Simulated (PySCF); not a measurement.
# Levels of At⁴⁺ from EOM-EA-GCCSD

Reference: closed-shell At⁵⁺, [Xe] 4f14 5d10 6s2; one electron is added. Calculated with PySCF 2.14, two-component X2C-1e with screened spin-orbit coupling, x2c-TZVPPall-2c with one added diffuse shell each of s, p, d, f type (12s12p10d4f, 126 functions); frozen [Kr] 4d10 4f14; the 24 highest virtual spinors dropped; of the others 106 kept and the rest restored at second order. No Breit or QED terms. Binding energies in eV.

```csv
level,Koopmans
6p1/2,49.651
6p3/2,45.138
7s1/2,28.352
5f5/2,24.447
7p1/2,24.191
```

Task: How does correlation move these levels?

Result: 6p1/2: second order 50.485, EOM-CCSD 50.309; 6p3/2: second order 46.076, EOM-CCSD 45.914; 7s1/2: second order 29.112, EOM-CCSD 29.009; 5f5/2: second order 24.992, EOM-CCSD 24.964; 7p1/2: second order 24.741, EOM-CCSD 24.672.

For comparison, the ionisation energy of At⁴⁺ is 50.39 eV (semi-empirical (NIST evaluation); NIST Atomic Spectra Database, ionization energies).

Only part of the computed levels is shown.

The highest levels are limited by the diffuse functions of the basis.

The PySCF run behind this lasted 2.4 min of wall time on 4 threads of Arm Neoverse V2. The host was shared with other jobs, which can slow a run. Work shared with other runs, such as the integrals, isn't counted.
